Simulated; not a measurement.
C₄H₆CrN₆, that is trans-[Cr(NH3)2(CN)4]- with one electron fewer. Total charge 0; triplet. Geometry PBE-D4/def2-SVP, that of the charge -1 quartet.

Cartesian coordinates in Å:
```
Cr 0.000 0.000 0.000
N 1.169 1.029 -1.391
H 1.948 1.491 -0.908
H 0.587 1.735 -1.857
H 1.535 0.370 -2.088
N -1.169 -1.029 1.391
H -1.554 -0.367 2.075
H -0.580 -1.719 1.875
H -1.934 -1.511 0.905
C -1.609 1.202 -0.447
N -2.519 1.905 -0.721
C 1.611 -1.201 0.445
N 2.523 -1.901 0.716
C 0.579 1.320 1.468
N 0.913 2.080 2.309
C -0.581 -1.322 -1.467
N -0.917 -2.083 -2.306
```

(1) Estimate the α-spin orbital energies around the gap (eV) with PBE-D4/def2-TZVPD, r2SCAN-D4/def2-TZVPD, PBE0-D4/def2-TZVPD.

Results:

(1) 
```
orbital  PBE-D4/def2-TZVPD  r2SCAN-D4/def2-TZVPD  PBE0-D4/def2-TZVPD
 HOMO−5              -8.66                 -8.95              -10.02
 HOMO−4              -8.29                 -8.51               -9.80
 HOMO−3              -8.04                 -8.41               -9.80
 HOMO−2              -8.04                 -8.41               -9.48
 HOMO−1              -7.78                 -8.36               -9.41
   HOMO              -7.78                 -8.36               -9.41
   LUMO              -7.40                 -7.60               -6.91
 LUMO+1              -4.17                 -4.08               -3.51
 LUMO+2              -3.57                 -3.82               -3.22
 LUMO+3              -2.13                 -1.80               -1.32
 LUMO+4              -1.37                 -0.95               -0.70
 LUMO+5              -1.15                 -0.74               -0.01
 β HOMO              -8.07                 -8.43               -9.55
 β LUMO              -6.31                 -6.13               -5.39
```

Wall-clock times with 17 atoms in the input: PBE-D4/def2-TZVPD single point, 25 s; r2SCAN-D4/def2-TZVPD single point, 40 s; PBE0-D4/def2-TZVPD single point, 6.3 min. They ran on 4 threads of Intel Xeon Platinum 8259CL. Launch command: `dft run in.yaml --threads 4 --pin off --events-out ev --progress --plain --max-ram 9574MiB`. The times give a sense of scale, and aren't a controlled comparison. The hosts were shared, so the times are rough. The program was a development build.
